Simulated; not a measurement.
Reactions of C₂H₇ClGeS, SMILES `C[S][GeH]([CH3])[Cl]`.

Computed with an electronic-structure code on PBE0-D4/def2-TZVP structures; ΔE is electronic, products minus reactants. CBS: MP2 limit from def2 TZ/QZ plus the TZ coupled-cluster correction, frozen cores. This one scheme is used for every species. Functionals use def2-TZVPP. Triplets are unrestricted, without spin–orbit coupling. For Ge outer-core shells are correlated without core-valence functions, which leaves a few kJ/mol of doubt a bond. Scalar relativity is left out up to krypton. Each species was taken in one conformer, which may not be the lowest.

| reaction | r2SCAN-D4 (kJ/mol) | PBE-D4 (kJ/mol) | PBE0-D4 (kJ/mol) | ωB97X-V (kJ/mol) |
| --- | --- | --- | --- | --- |
| `C[S][GeH]([CH3])[Cl]` + H₂ → `[CH3][GeH2][Cl]` + CH₃SH | 33 | 35 | 30 | 25 |
| `C[S][GeH]([CH3])[Cl]` + H₂ → `C[S][GeH2][CH3]` + HCl | 66 | 62 | 61 | 61 |
| `C[S][GeH]([CH3])[Cl]` + `N[SiH](N)[SiH3]` → `C[Si](N)(N)[SiH3]` + `C[S][GeH2][Cl]` | -16 | -16 | -15 | -13 |
| `C[S][GeH]([CH3])[Cl]` + HCl → `[CH3][GeH]([Cl])[Cl]` + CH₃SH | -34 | -29 | -31 | -36 |
| `C[S][GeH]([CH3])[Cl]` → CH₄ + `C[S][Ge][Cl]` | 28 | 8 | 32 | 44 |
| `C[S][GeH]([CH3])[Cl]` + NH₃ → `[CH3][GeH]([NH2])[Cl]` + CH₃SH | 30 | 35 | 33 | 26 |
| `C[S][GeH]([CH3])[Cl]` → `C[S][GeH2][Cl]` + `[CH2]` (triplet) | 447 | 473 | 466 | 478 |
| `C[S][GeH]([CH3])[Cl]` + CH₃OH → `C[O][GeH]([Cl])[S]C` + CH₄ | -62 | -56 | -52 | -59 |
| `C[S][GeH]([CH3])[Cl]` + `CCCCN` → `CCCCNC` + `C[S][GeH2][Cl]` | 59 | 56 | 58 | 56 |
| `C[S][GeH]([CH3])[Cl]` → `CCl` + `C[S][GeH]` | 229 | 206 | 226 | 234 |

Give the CCSD(T)/CBS values in the same order. (Estimate.)

The calculation gave: 31, 60, -11, -30, 31, 30, 472, -55, 63, 224 kJ/mol.

Largest T1 diagnostic: 0.015, for `C[S][GeH]`.

Wall-clock times of runs on species here (2 to 19 atoms): PBE-D4/def2-TZVPP single point (21 runs), 0.1 to 4.1 s each on 2 to 4 threads, plus one NVIDIA H100 GPU for 4 of the runs; PBE0-D4/def2-TZVP vibrational analysis (17 runs), 0.15 s to 3.1 min each on 2 to 4 threads, plus one NVIDIA H100 GPU for one of the runs. They ran on various AMD EPYC, Arm Neoverse and Intel Xeon processors (where recorded). Some hosts and some GPUs were shared with other jobs. The program was a development build.
